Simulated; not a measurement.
Born–Oppenheimer molecular dynamics of AlBH₅NS (9 atoms, charge 0, multiplicity 1). It starts at the highest image of a converged band. Of that band: A structure lower than the last end lies on the path between it and the top, so the climb from that side starts below the end, which may itself be a saddle point or a shallow side well. A vibrational analysis at the climbing image gives one clearly imaginary mode, 348i cm⁻¹: a first-order saddle point.

Computed with RKS B3LYP/def2-SVP.

```json
{
  "ensemble": "NVE (velocity Verlet)",
  "time step": "0.5 fs",
  "steps asked": "200",
  "starting velocities drawn for": "100 K",
  "seed": "2986"
}
```

First frame:

```xyz
9
Properties=species:S:1:pos:R:3
B -1.729 0.839 -0.083
S -1.359 -0.183 1.383
Al 0.747 -0.639 0.937
N 1.360 -0.453 -0.716
H -1.516 2.026 -0.054
H -2.219 0.338 -1.065
H 1.671 -1.133 2.108
H 2.332 -0.580 -0.985
H 0.800 -0.261 -1.542
```

Q: What does the run give?

A: The run went to its last step.

| Property | Result |
| --- | --- |
| steps done | 200 |
| time covered | 100 fs |
| mean temperature over the second half | 279 K |
| spread of the potential energy over the second half | 13.2 meV per atom |
| mean potential energy of the second half above the start | -17.9 meV per atom |

The conserved energy stayed within 0.039 meV per atom of its start (net change 0.0021 meV per atom), so the integration is sound. The kinetic energy rose, since the run started high on the potential surface and went downhill. A run of 0.1 ps of so small a system gives no equilibrium averages. The orbitals stay closed-shell, which can raise the energy where a bond breaks towards radicals; this wasn't checked here.

Q: What happens to the structure?

A: The same pairs are bonded in the first frame and the last. Pairs count as bonded within 1.25 times the sum of covalent radii (0.12 Å more for H–H). This is one draw of velocities; another would differ in detail.

Q: How do temperature and energy run in time?

A: 
```csv
time (fs),T (K),potential energy less start (eV),conserved less start (meV/atom)
0,100,0.000,0.00
5,76,0.022,0.01
10,48,0.047,0.02
15,41,0.054,0.03
20,48,0.047,0.03
25,52,0.044,0.03
30,51,0.045,0.04
35,65,0.032,0.03
40,79,0.019,0.02
45,79,0.019,0.01
50,76,0.022,0.01
55,90,0.009,0.01
60,138,-0.035,0.01
65,187,-0.079,0.02
70,228,-0.115,0.03
75,281,-0.164,0.03
80,330,-0.207,0.04
85,401,-0.272,0.02
90,440,-0.308,0.01
95,441,-0.309,0.01
100,426,-0.295,0.00
```

Run time: 8.5 min on 2 threads of Intel(R) Xeon(R) Platinum 8259CL CPU @ 2.50GHz (Skylake/Cascade Lake), with other jobs on the host, peak memory 0.2 GiB.
